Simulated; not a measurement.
Ionisation of neutral mendelevium, [Rn] 5f13 7s2, to [Rn] 5f13 7s1 as the strength of local exchange is varied. Method: Dirac Kohn-Sham, Slater X-alpha exchange (alpha = 2/3 is LDA exchange), no correlation, spin-unpolarised, spherical densities, point nucleus; open shells fill j = l - 1/2 first; computed with a radial shooting solver on a logarithmic mesh with Libxc functionals.

alpha  E(Md) (hartree)  exchange (hartree)  IE (eV)  -e of the level emptied (eV)  <r> of it (bohr)
0.667      -35829.8964           -544.3928    6.185                 3.447 (7s1/2)             3.854
0.668      -35830.7126           -545.2224    6.191                 3.452 (7s1/2)             3.853
0.688      -35847.0407           -561.8223    6.297                 3.547 (7s1/2)             3.831
0.926      -36041.9584           -760.5769    7.641                 4.781 (7s1/2)             3.590
0.953      -36064.1423           -783.2661    7.802                 4.931 (7s1/2)             3.565
1.025      -36123.3703           -843.9113    8.240                 5.341 (7s1/2)             3.500
x          -35950.9106           -667.6016    6.997                 4.185 (7s1/2)             3.699

Which alpha was used in the last row?

Answer. alpha = 0.815. NIST Atomic Spectra Database: 6.6 +/- 0.07 eV (semi-empirical). The Delta-SCF value meets it near alpha = 0.74. Spin polarisation and multiplet splitting are left out, so open shells lie too high by an amount that depends on their filling.

Beside tabulated values, note that spin-unpolarised runs miss the spin-polarisation part of the exchange energy of open shells.

Timing: 14 timed runs behind this took 0.22 to 0.26 s of wall time each (median 0.24 s), on one thread (processor not recorded).
